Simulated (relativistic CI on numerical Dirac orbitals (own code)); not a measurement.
Line list: Electric-dipole lines, Mc+

Method of calculation: Dirac-Coulomb-Breit CI, orbitals from a KLI potential per configuration, a model potential for QED, valence Slater integrals scaled by 0.85, P86 correlation energy added to each configuration (own radial code, finite nucleus).

Configuration list (outside the closed core [Rn] 5f14 6d10): 7s²7p², 7s²7p7d, 7s²7p8s, 7s7p³, 7s²7d², 7s²7p8p, 7s²7p9s, 7s²7p8d, 7s²7p9p, 7s²6f², 7s²7p10s, 7s²7p6f, 7s²7p7f, 7s²7p5g, 7s²7p9d, 7s²7p10p, 7s²7p8f, 7p⁴, 7s7p²7d, 7s²8s². Levels of other configurations are missing.

```
λ vac (Å)             Lower              Upper   A (s⁻¹)  E lower (cm⁻¹)  E upper (cm⁻¹)
   968.56    7s²7p² ³P0 [1]  7s²7p7d ³D°1 [11]  2.21e+09             0.0        103245.9
   1182.8    7s²7p² ³P0 [1]   7s²7p8s ³P°1 [5]  4.46e+08             0.0         84543.0
   1708.0    7s²7p² ³P1 [2]  7s²7p7d ³D°1 [11]  1.51e+08         44697.1        103245.9
   1728.0    7s²7p² ³P1 [2]  7s²7p7d ³P°2 [10]  9.13e+08         44697.1        102568.0
   1774.3    7s²7p² ³P1 [2]   7s²7p7d ³F°2 [8]  4.83e+05         44697.1        101058.6
   1804.1    7s²7p² ¹D2 [3]  7s²7p7d ³F°3 [12]  1.05e+09         48302.8        103731.2
   1820.1    7s²7p² ¹D2 [3]  7s²7p7d ³D°1 [11]  3.32e+07         48302.8        103245.9
   1842.8    7s²7p² ¹D2 [3]  7s²7p7d ³P°2 [10]  5.16e+07         48302.8        102568.0
   1895.5    7s²7p² ¹D2 [3]   7s²7p7d ³F°2 [8]  1.70e+08         48302.8        101058.6
   2509.7    7s²7p² ³P1 [2]   7s²7p8s ³P°1 [5]  1.12e+08         44697.1         84543.0
   2534.5    7s²7p² ³P1 [2]   7s²7p8s ³P°0 [4]  6.03e+08         44697.1         84152.6
   4259.5  7s²7p8s ³P°1 [5]    7s²7p² ¹S0 [15]  3.64e+05         84543.0        108020.0
   4268.0  7s²7p8s ³P°1 [5]   7s²7p8p ³D2 [14]  1.95e+08         84543.0        107973.2
   4274.5  7s²7p8s ³P°0 [4]   7s²7p8p ³P1 [13]  1.34e+08         84152.6        107547.0
   4347.1  7s²7p8s ³P°1 [5]   7s²7p8p ³P1 [13]  6.82e+07         84543.0        107547.0
   5463.7   7s²7p8p ³D1 [6]  7s²7p9s ³P°0 [16]  4.83e+07         99056.5        117359.2
   5886.0  7s²7p8s ³P°1 [5]    7s²7p8p ³P0 [9]  8.92e+07         84543.0        101532.4
   6709.7  7s²7p8s ³P°0 [4]    7s²7p8p ³D1 [6]  2.28e+07         84152.6         99056.5
   6721.9  7s²7p8s ³P°1 [5]     7s²7p² ³P2 [7]  7.04e+05         84543.0         99419.8
   6890.2  7s²7p8s ³P°1 [5]    7s²7p8p ³D1 [6]  4.47e+07         84543.0         99056.5
```

Terms are leading LS components. Brackets give the number of a level in order of energy, since labels repeat. The list gives strong lines, with weight on those to low levels, without lines whose two gauges differ by over a factor of 2.5, among the lowest 16 of 225 levels, so that lines to higher ones, which can be the strongest, are missing, and without lines across small gaps between configurations, and without 2 lines that miss the measured interval by over 3.5 %, start from a term whose rates miss tabulated ones by over 60 %, have gauges far apart or, lacking measured levels, span too small a gap for the errors found; lines with a level outside our table were not tested and can miss by more. Levels whose partners in the same complex of configurations lie outside the list can be far off, and so can their lines. Rates are taken at the computed energies, electric ones in the length gauge.

Correlation outside the listed configurations is missing or only estimated: errors of thousands of cm⁻¹ between configurations and terms are usual at this charge. Rates and lifetimes follow the computed energies and can be off by large factors. The fine structure of a lone outer electron comes out too small, for d and f at times inverted, and misplaced configurations move strength between like terms.

LS names give the leading component of a level, which can be under half, so a name can repeat, a term be missing and a line seem to break the LS rules.

A run of the calculation behind this needed 5 s (wall time) on one thread of Arm Neoverse V1. The host was shared, so the time is rough.
